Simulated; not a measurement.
All-electron atom: Zn XXII in [He] 2s2 2p4.5 3p0.5 (fractional occupations, a model configuration).

All-electron calculation, scalar-relativistic Kohn-Sham, MS2 meta-GGA, spin-unpolarised, spherical densities, finite nucleus; meta-GGA in the generalised Kohn-Sham scheme; Fermi nuclear charge, rms radius 3.9283 fm. Program: a radial shooting solver on a logarithmic mesh with Libxc functionals.

Energy parts (Ry):
| part | energy |
|---|---|
| total | -2958.60895 |
| kinetic | 3014.58949 |
| electron-nucleus | -6340.78514 |
| Hartree | 452.37417 |
| exchange-correlation | -84.78747 |

Orbitals (lengths in bohr, moments of r in powers of bohr; <r^-3> diverges for s and p1/2):
orbital,occ.,eigenvalue (Ry),<r^4>,<r>,<r^-3>
1s,2,-777.5439,0.00002947,0.05019,-
2s,2,-153.4480,0.005244,0.2180,-
2p,4.5,-143.1183,0.003717,0.1898,860.3
3s,0,-60.30546,0.1527,0.5349,-
3p,0.5,-57.09139,0.1439,0.5189,206.6
3d,0,-53.15631,0.09683,0.4593,31.97
4p,0,-30.77515,1.679,0.9853,82.74
4f,0,-28.57838,0.8472,0.8256,3.914

The highest occupied level is 3p at -776.77 eV. The configuration is held as typed, so some empty levels lie below it. Summed over all electrons, <r^2> = 0.4699 bohr^2, which gives a Langevin (diamagnetic) susceptibility term of -0.372 x 10^-6 cm^3/mol. The density falls to 0.001 e/bohr^3 at r = 1.14 bohr. The electron density at the nucleus is 2.521e+04 e/bohr^3 (large components only).

The calculation behind this took 0.05 s of wall time on one thread (processor not recorded).
